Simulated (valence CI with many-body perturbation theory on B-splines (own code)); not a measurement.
# Lv LXXXV: electric-dipole lines

Method: configuration interaction combined with many-body perturbation theory (CI+MBPT): four valence electrons over a frozen Dirac-Fock core [Ar] 3d10, radial functions for each j: 11 s, 11 p, 10 d, 8 f, 5 g, 2 h, with the one-electron correlation potential Σ1, the two-electron term Σ2, the three-electron term Σ3, Breit, model QED; selected CI, second order for the rest, scaled by the run's own slope (own B-spline code, finite nucleus).

No measured spectrum was set against this ion. As an estimate, large intervals hold to a few tenths of a per cent, small ones and those within an open d or f shell to about a per cent. Among the levels kept, up to 450 cm⁻¹ of a level comes from second order outside the variational space, and about a tenth of that is noise between levels of different J, which matters for small intervals. The list stops below the first excitations out of the core. The start configuration was taken from a lighter ion of the sequence.

Lines 51 to 100 of 600 in falling wavelength, among levels below 250.28 Ry, chosen from the strongest by gf and those to the six lowest levels. Wavelengths and rates use the calculated energies. Electric multipoles are in the length gauge with retardation, E1 and E2 with the static RPA response of the core. Weak lines are less certain than strong ones. Lines between different terms over intervals too small for the method are left out, as are lines whose strength nearly cancels. The highest levels of a list are the least certain.

Levels are named by their leading jj configuration (3d3/2^4 stands for four electrons in 3d with j = 3/2), which in mixed levels can hold well under half, so a name can repeat and another be missing. Letters in brackets count levels of one name in rising energy.

```
λ vac (Å)                           Upper                           Lower   A (s⁻¹)  log gf  Branch %
    57.07          (4s 4p1/2^2 4d5/2) J=3          (4s^2 4p1/2 4d5/2) J=2  6.10e+10   -0.68       2.3
    57.03       (4p1/2^2 4p3/2 4d3/2) J=2  (4s 4p1/2 4p3/2 4d3/2) J=3 [b]  3.74e+10   -1.04       0.2
    56.92  (4s 4p1/2 4p3/2 4d3/2) J=3 [c]          (4s^2 4p3/2 4d3/2) J=3  6.53e+10   -0.65       0.1
    56.91          (4s 4p1/2^2 4f7/2) J=4          (4s^2 4p1/2 4f7/2) J=4  5.05e+10   -0.66       5.8
    56.83      (4s 4p1/2 4d3/2^2) J=2 [b]              (4s^2 4d3/2^2) J=2  4.79e+10   -0.94       0.0
    56.73           (4p1/2^2 4p3/2^2) J=2      (4s 4p1/2 4p3/2^2) J=2 [b]  4.47e+10   -0.97       0.1
    56.69       (4p1/2^2 4p3/2 4d5/2) J=2  (4s 4p1/2 4p3/2 4d5/2) J=1 [b]  1.34e+10   -1.49       0.1
    56.68  (4s 4p1/2 4p3/2 4d5/2) J=1 [a]          (4s^2 4p3/2 4d5/2) J=2  3.89e+10   -1.25       1.1
    56.63          (4s 4p1/2^2 4f7/2) J=4          (4s^2 4p1/2 4f7/2) J=3  8.89e+10   -0.41      10.3
    56.60           (4p1/2^2 4p3/2^2) J=2      (4s 4p1/2 4p3/2^2) J=1 [a]  1.95e+10   -1.33       0.0
    56.57  (4s 4p1/2 4p3/2 4d5/2) J=1 [c]          (4s^2 4p3/2 4d5/2) J=1  6.14e+10   -1.05       0.3
    56.57  (4s 4p1/2 4p3/2 4d3/2) J=2 [c]          (4s^2 4p3/2 4d3/2) J=2  1.34e+10   -1.49       0.0
    56.56       (4p1/2^2 4p3/2 4d5/2) J=3  (4s 4p1/2 4p3/2 4d5/2) J=3 [d]  4.92e+10   -0.78       0.2
    56.51      (4s 4p1/2 4p3/2 4d5/2) J=0          (4s^2 4p3/2 4d5/2) J=1  6.24e+10   -1.52       1.0
    56.50          (4s 4p1/2^2 4p3/2) J=2          (4s^2 4p1/2 4p3/2) J=1  5.06e+10   -0.92      52.5
    56.44  (4s 4p1/2 4p3/2 4d5/2) J=3 [a]          (4s^2 4p3/2 4d5/2) J=4  7.39e+09   -1.61       0.2
    56.13       (4p1/2^2 4p3/2 4d5/2) J=3  (4s 4p1/2 4p3/2 4d5/2) J=2 [c]  3.09e+09   -1.99       0.0
    56.11      (4s 4p1/2 4p3/2^2) J=1 [a]              (4s^2 4p3/2^2) J=0  3.70e+10   -1.28       0.1
    55.96  (4s 4p1/2 4p3/2 4d5/2) J=2 [c]          (4s^2 4p3/2 4d5/2) J=1  6.24e+10   -0.83       0.2
    55.92       (4p1/2^2 4p3/2 4d3/2) J=0  (4s 4p1/2 4p3/2 4d3/2) J=1 [b]  1.46e+11   -1.16       0.7
    55.88       (4p1/2^2 4p3/2 4d5/2) J=4  (4s 4p1/2 4p3/2 4d5/2) J=4 [b]  3.38e+10   -0.85       0.1
    55.87          (4s 4p1/2^2 4d3/2) J=1          (4s^2 4p1/2 4d3/2) J=2  9.94e+10   -0.86      47.8
    55.87       (4p1/2^2 4p3/2 4d3/2) J=2  (4s 4p1/2 4p3/2 4d3/2) J=2 [b]  5.35e+10   -0.90       0.3
    55.74       (4p1/2^2 4p3/2 4d3/2) J=1  (4s 4p1/2 4p3/2 4d3/2) J=1 [c]  7.75e+10   -0.97       0.3
    55.68          (4s 4p1/2^2 4f5/2) J=2          (4s^2 4p1/2 4f5/2) J=3  1.03e+11   -0.62       4.4
    55.58  (4s 4p1/2 4p3/2 4d5/2) J=2 [b]          (4s^2 4p3/2 4d5/2) J=2  5.43e+10   -0.90       0.5
    55.49       (4p1/2^2 4p3/2 4d3/2) J=3  (4s 4p1/2 4p3/2 4d3/2) J=3 [c]  8.11e+10   -0.58       0.2
    55.47       (4p1/2^2 4p3/2 4d3/2) J=1  (4s 4p1/2 4p3/2 4d3/2) J=2 [c]  6.30e+10   -1.06       0.2
    55.26       (4p1/2^2 4p3/2 4d5/2) J=1  (4s 4p1/2 4p3/2 4d5/2) J=2 [d]  6.01e+09   -2.08       0.0
    55.19      (4s 4p1/2 4p3/2^2) J=1 [b]              (4s^2 4p3/2^2) J=0  3.15e+10   -1.37       0.1
    55.18       (4p1/2^2 4p3/2 4d3/2) J=3  (4s 4p1/2 4p3/2 4d3/2) J=2 [c]  9.66e+09   -1.51       0.0
    54.93          (4s 4p1/2^2 4f7/2) J=3          (4s^2 4p1/2 4f7/2) J=4  1.03e+11   -0.49      10.5
    54.79          (4s 4p1/2^2 4f5/2) J=3          (4s^2 4p1/2 4f5/2) J=3  6.17e+10   -0.71       3.0
    54.72       (4p1/2^2 4p3/2 4d5/2) J=4  (4s 4p1/2 4p3/2 4d5/2) J=3 [b]  5.09e+09   -1.69       0.0
    54.67          (4s 4p1/2^2 4f7/2) J=3          (4s^2 4p1/2 4f7/2) J=3  3.10e+10   -1.01       3.2
    54.53  (4s 4p1/2 4p3/2 4d5/2) J=3 [b]          (4s^2 4p3/2 4d5/2) J=4  4.99e+09   -1.81       0.0
    54.22  (4s 4p1/2 4p3/2 4d5/2) J=2 [c]          (4s^2 4p3/2 4d5/2) J=3  7.34e+09   -1.79       0.0
    54.15       (4p1/2^2 4p3/2 4d5/2) J=1  (4s 4p1/2 4p3/2 4d5/2) J=2 [c]  1.17e+11   -0.81       0.5
    54.03          (4s 4p1/2^2 4d5/2) J=2          (4s^2 4p1/2 4d5/2) J=3  1.09e+11   -0.62       3.9
    53.99       (4p1/2^2 4p3/2 4d5/2) J=2  (4s 4p1/2 4p3/2 4d5/2) J=2 [b]  6.99e+10   -0.82       0.3
    53.90          (4s 4p1/2^2 4d3/2) J=2          (4s^2 4p1/2 4d3/2) J=2  7.37e+10   -0.79      32.2
    53.83  (4s 4p1/2 4p3/2 4d5/2) J=3 [d]          (4s^2 4p3/2 4d5/2) J=3  6.34e+10   -0.72       0.2
    53.65       (4p1/2^2 4p3/2 4d5/2) J=1      (4s 4p1/2 4p3/2 4d5/2) J=0  3.05e+10   -1.40       0.1
    53.60           (4p1/2^2 4p3/2^2) J=0      (4s 4p1/2 4p3/2^2) J=1 [b]  1.18e+11   -1.29       0.3
    53.60       (4p1/2^2 4p3/2 4d5/2) J=1  (4s 4p1/2 4p3/2 4d5/2) J=1 [c]  7.99e+10   -0.99       0.3
    53.42  (4s 4p1/2 4p3/2 4d5/2) J=4 [b]          (4s^2 4p3/2 4d5/2) J=4  4.23e+10   -0.79       0.4
    53.38          (4s 4p1/2^2 4d5/2) J=2          (4s^2 4p1/2 4d5/2) J=2  3.07e+10   -1.18       1.1
    53.16  (4s 4p1/2 4p3/2 4d5/2) J=2 [d]          (4s^2 4p3/2 4d5/2) J=3  8.29e+10   -0.76       0.2
    53.05       (4p1/2^2 4p3/2 4d3/2) J=1  (4s 4p1/2 4p3/2 4d3/2) J=2 [b]  3.49e+10   -1.36       0.1
    52.99       (4p1/2^2 4p3/2 4d5/2) J=2  (4s 4p1/2 4p3/2 4d5/2) J=1 [a]  3.83e+10   -1.09       0.2
```

(1) How does gf follow from A for the line at 54.53 Å?

## Answers

(1) gf = 1.4992 × (2J+1)_upper × A / σ², with σ = 1833912 cm⁻¹ and 2J+1 = 7: gf = 0.0156.

Timing: the calculation behind this took 2.3 min (wall time) on one thread of AMD EPYC 7R43 (Zen 3). The host was shared with other jobs.
